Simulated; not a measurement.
Polarisabilities and homonuclear dispersion coefficients (atomic units). Code: a radial shooting solver on a logarithmic mesh with Libxc functionals. Model: scalar-relativistic Kohn-Sham, LDA (Slater exchange, Perdew-Wang correlation), spin-polarised, spherical densities, finite nucleus; open shells are filled with parallel spins first (spin-orbit coupling, left out, can overturn this in heavy ions); Fermi nuclear charge, rms radius of each element as measured or else 0.836 A^(1/3) + 0.57 fm. Response by self-consistent Sternheimer equations with the Hartree and adiabatic LDA kernel, the relativistic mass of each level held fixed and spin-orbit coupling left out. For heavy and open-shell atoms this level of theory can miss by tens of per cent. "Uncoupled" leaves out the induced potential. Quadrupole and octupole values are given only where no p, d or f shell is open.

species  configuration  alpha1 (bohr^3)  alpha1, uncoupled  alpha2 (bohr^5)  alpha3 (bohr^7)     C6     C8  recommended alpha1
Cu       [Ar] 3d10 4s1            39.11              59.55            391.8             5788  249.7  11490        46.5 +/- 0.5
Pb+           [Hg] 6p1            26.51              43.25                -                -  226.0      -                   -
Be+           [He] 2s1            21.20              25.02            59.55            506.7  55.63   1154                   -
Rn                [Rn]            35.63              60.15            305.3             5701  440.4  19500            35 +/- 2

Recommended values: Schwerdtfeger and Nagle, table of static dipole polarisabilities (2023 update), measured or computed.

Time and hardware: 4 timed runs behind this took 0.12 to 3.7 s of wall time each, on one thread (processor not recorded).
